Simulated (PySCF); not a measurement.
The metal is changed in MF3. Gas-phase values, no solvent. Multiplicities are imposed; where one is given, others were not computed.

The dipole moment from two functionals at the same geometries (TPSS-D3(BJ)/def2-SVP), both in PySCF: PBE-D3(BJ)/def2-TZVP and TPSSh-D3(BJ)/def2-TZVP. 

| species | PBE-D3(BJ)/def2-TZVP (D) |
|---|---|
| M = Ti, multiplicity 2 ([Ti(F)3]) | 0.06 |
| M = Fe, multiplicity 6 | 0.01 |
| M = Zr, multiplicity 2 ([Zr(F)3]) | 0.02 |
| M = Pd, multiplicity 2 ([Pd(F)3]) | 2.20 |
| M = Hf, multiplicity 2 ([Hf(F)3]) | 0.00 |
| M = Pt, multiplicity 2 ([Pt(F)3]) | 2.49 |

### Question
What does TPSSh-D3(BJ)/def2-TZVP give for each?

### Answer

- M = Ti, multiplicity 2 ([Ti(F)3]): 0.08
- M = Fe, multiplicity 6: 0.02
- M = Zr, multiplicity 2 ([Zr(F)3]): 0.02
- M = Pd, multiplicity 2 ([Pd(F)3]): 2.54
- M = Hf, multiplicity 2 ([Hf(F)3]): 0.00
- M = Pt, multiplicity 2 ([Pt(F)3]): 2.72
Over these rows, drawn at random from the members with no instability flagged (it was tested for open shells, ions and some series alone), PBE minus TPSSh-D3(BJ): mean -0.10 D, from -0.34 D to 0.00 D. The Ti, Fe, Zr and Hf molecules are almost planar with three equal bonds, a shape whose dipole vanishes by symmetry: their few hundredths of a debye come from small distortions left in the geometries, and only the Pd and Pt rows show a real difference between the functionals.
